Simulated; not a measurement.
Reactions of CH₆BClFNSi (`CNB(F)[SiH2]Cl`).

Gas-phase electronic energies from the program, PBE0-D4/def2-TZVP geometries. CCSD(T)/CBS is the MP2 limit (def2-TZVPP, def2-QZVPP) plus CCSD(T) − MP2 in def2-TZVPP, frozen cores. This one scheme is used for every species. DFT in def2-TZVPP. One conformer a species, not always the lowest.

```tsv
reaction	MP2/CBS(def2) (eV)	B2PLYP (eV)	CCSD/CBS(def2) (eV)	PBE-D4 (eV)
`CNB(F)[SiH2]Cl` + `F[SiH](F)S` → `F[SiH](F)S[SiH2]Cl` + `CNBF`	-0.92	-0.79	-0.80	-0.73
`CNB(F)[SiH2]Cl` + `NB(F)S` → `NB(F)[SiH2]Cl` + `CNB(F)S`	0.05	0.04	0.04	0.05
`CNB(F)[SiH2]Cl` + `CC(N)N` → `CNC(C)N` + `NB(F)[SiH2]Cl`	0.00	0.01	0.01	0.01
`CNB(F)[SiH2]Cl` + `C=CN([SiH3])[SiH2]Cl` → `C=CN([SiH2]Cl)[SiH2]Cl` + `CNB(F)[SiH3]`	-0.09	-0.10	-0.10	-0.12
`CNB(F)[SiH2]Cl` + `C=C1N[SiH2]1` → `C=C1[SiH2]N1C` + `NB(F)[SiH2]Cl`	-0.17	-0.15	-0.13	-0.15
`CNB(F)[SiH2]Cl` + `S[Si](Cl)(Cl)Cl` → `Cl[SiH2]S[Si](Cl)(Cl)Cl` + `CNBF`	-0.95	-0.77	-0.80	-0.74
`CNB(F)[SiH2]Cl` + `NC[SiH2]S` → `NC[SiH2][SiH2]Cl` + `CNB(F)S`	-0.02	-0.04	-0.03	-0.09
```

Question: Give the CCSD(T)/CBS values in the same order. (Estimate.)

Answer: Computed: -0.80, 0.05, 0.01, -0.10, -0.13, -0.81, -0.03 eV.

Largest T1 diagnostic: 0.014, for `C=C1N[SiH2]1`.

Wall-clock times of runs on species here: PBE0-D4/def2-TZVP vibrational analysis (10 runs), 78 s to 4.3 min each. They ran on 2 to 4 threads of various AMD EPYC, Arm Neoverse and Intel Xeon processors (where recorded), plus one NVIDIA H100 GPU for one of the runs. Some shared hosts and GPUs; development build.
